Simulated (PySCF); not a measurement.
**Structure from NMR data**

An unknown has the formula C7H7FO. Its calculated NMR data are:

$^{1}$H NMR (600 MHz, computed): δ 7.66 (m, 2H), 7.37 (d, 2H), 7.35 (t, 1H), 6.06 (m, 2H).

$^{13}$C{$^{1}$H} NMR (computed): δ 164.6, 135.2, 128.1, 120.8, 103.4.

No relativistic terms, one conformer, isolated molecule, equivalent nuclei averaged. PBE0/pcSseg-1 with gauge-including orbitals; structure optimised with GFN2-xTB; PySCF 2.14.

Referencing at the same level of theory: $^{1}$H (31.72 ppm), $^{13}$C (186.93 ppm) vs TMS.

Which candidate is it?
A. FCOc1ccccc1
B. C=C(C)c1ccc(F)o1
C. C#CC1=C[C@@H](F)COC1

## Answers

A. 

1. Rings plus π bonds: 4 (1 ring in the answer).
2. 5 carbon signals for 7 carbons: some carbons are equivalent by symmetry or fast rotation.
3. Carbon types of the structure: 1 × C, 5 × CH, 1 × CH2, which accounts for all hydrogens.
4. δC 164.6: aromatic carbon bearing oxygen; σ withdrawal by the attached heteroatom moves it downfield of the ring CH carbons.
5. δC 135.2, 128.1, 120.8: aromatic CH.
6. δC 103.4: sp3 CH2 bonded to F and O; 2 electronegative neighbours deshield it.
7. δH 7.66, 7.37, 7.35: hydrogen on an aromatic CH; aromatic region.
8. δH 6.06: hydrogen on an sp3 CH2 bonded to F and O; its carbon carries F and O, hence the downfield position.

The others: C#CC1=C[C@@H](F)COC1 would give 7 carbon signals, not 5; C=C(C)c1ccc(F)o1 would give 7 carbon signals, not 5.

Splittings by $^{19}$F in the carbon and heteronuclear signals aren't shown, as no couplings were computed. Shifts are as computed. Against solution values, carbons near 30 ppm lie about +3 ppm off and those near 130 ppm about +5 ppm. Of 1211 compounds with measured shifts, 218 miss one by over three times the rms of a fit or turn the order of signals round; such compounds aren't used in these exercises. No couplings were computed; multiplicities are counted from neighbouring protons, with m where these are inequivalent, close in shift, in a saturated or five-membered ring or joined by F or P, and br s for small geminal =CH2 splittings.

Timing: 3 timed runs behind this (PBE0/pcSseg-1 NMR shielding; inputs of 16 atoms) needed 20 to 29 s of wall time each, on one thread of Intel Xeon 6975P-C (where recorded). Some hosts were shared with other jobs, which can slow a run.
